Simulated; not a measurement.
Polarisability of the germanium ion Ge3+, [Ar] 3d10 4s1, at imaginary frequency. Method: scalar-relativistic Kohn-Sham, LDA (Slater exchange, Perdew-Wang correlation), spin-polarised, spherical densities, finite nucleus; open shells are filled with parallel spins first; Fermi nuclear charge, rms radius 4.0742 fm; computed with a radial shooting solver on a logarithmic mesh with Libxc functionals. Response by self-consistent Sternheimer equations with the Hartree and adiabatic LDA kernel, the relativistic mass of each level held fixed and spin-orbit coupling left out.

w (hartree),alpha1(iw) (bohr^3),alpha2(iw) (bohr^5)
0.00266,5.645,10.82
0.0143,5.640,10.82
0.0360,5.610,10.80
0.0697,5.517,10.76
0.118,5.295,10.64
0.186,4.863,10.39
0.280,4.175,9.903
0.413,3.299,9.020
0.605,2.414,7.616
0.892,1.681,5.740
1.35,1.139,3.745
2.12,0.7431,2.096
3.59,0.4376,0.9994
6.94,0.2001,0.3749
17.5,0.05090,0.08009

Static values: alpha1 = 5.645 bohr^3 (0.8366 angstrom^3; uncoupled 7.559), alpha2 = 10.82 bohr^5, alpha3 = 46.10 bohr^7. C6 = 13.65, C8 = 167.7, triple-dipole C9 = 51.21 atomic units. One-pole (London) frequency 4 C6 / (3 alpha1^2) = 0.571 hartree, against 1.527 for minus the highest occupied eigenvalue.

Cost: the run behind this needed 0.69 s of wall time on one thread (processor not recorded).
